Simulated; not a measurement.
Isolated molecules relaxed with PBE0-D4/def2-TZVP; ΔE leaves out vibrations. CCSD(T)/CBS adds triple-zeta CCSD(T) − MP2 to the extrapolated MP2 energy (def2 sets, frozen cores). Functionals use def2-TZVPP. B3LYP here is the variant with VWN-RPA as its local correlation; programs differ in this. For Ti outer-core shells are correlated without core-valence functions, which leaves a few kJ/mol of doubt a bond. Scalar relativity is left out up to krypton. Each species was taken in one conformer, which may not be the lowest.

Reaction (substitution at a C–C bond): `C/C=[C](\N)[AlH2]` + `[OH][Ti]([SH])([Cl])[Cl]` → `C[S][Ti]([OH])([Cl])[Cl]` + `C=[C](N)[AlH2]`

```tsv
level	ΔE (kcal/mol)	difference from CCSD(T)/CBS
PBE-D4	3.8	0.2
r2SCAN-D4	4.2	0.6
PBE0-D4	4.3	0.7
B3LYP-D4	3.6	0.0
ωB97X-V	4.3	0.7
ωB97M-V	4.3	0.7
B2PLYP	3.8	0.2
PBE	4.2	0.6
r2SCAN	4.3	0.7
PBE0	4.7	1.1
B3LYP	4.2	0.6
HF/def2-TZVPP	4.7	1.1
MP2/def2-TZVPP	4.0	0.4
SCS-MP2/def2-TZVPP	4.0	0.4
CCSD/def2-TZVPP	4.9	1.3
CCSD(T)/def2-TZVPP	4.3	0.7
HF/def2-QZVPP	4.7	1.1
MP2/def2-QZVPP	3.7	0.1
SCS-MP2/def2-QZVPP	3.6	0.0
HF/CBS(def2)	4.7	1.1
MP2/CBS(def2)	3.3	-0.3
CCSD/CBS(def2)	4.2	0.6
CCSD(T)/CBS	3.6	0
```

Largest T1 diagnostic among the species: 0.026, so the coupled-cluster value is less sure than usual.

CCSD(T)/CBS has its own doubt, a few kJ/mol and more with outer-core shells, so smaller differences from it don't rank the levels.

Wall-clock times of runs on species here (7 to 13 atoms): PBE-D4/def2-TZVPP single point (4 runs), 2.8 to 4.4 s each on 2 to 4 threads, plus one NVIDIA H100 GPU for one of the runs; PBE0-D4/def2-TZVP vibrational analysis (3 runs), 2.1 to 3.2 min each on 2 to 4 threads. They ran on various AMD EPYC and Arm Neoverse processors (where recorded). Some hosts and some GPUs were shared, and the program was a development build.
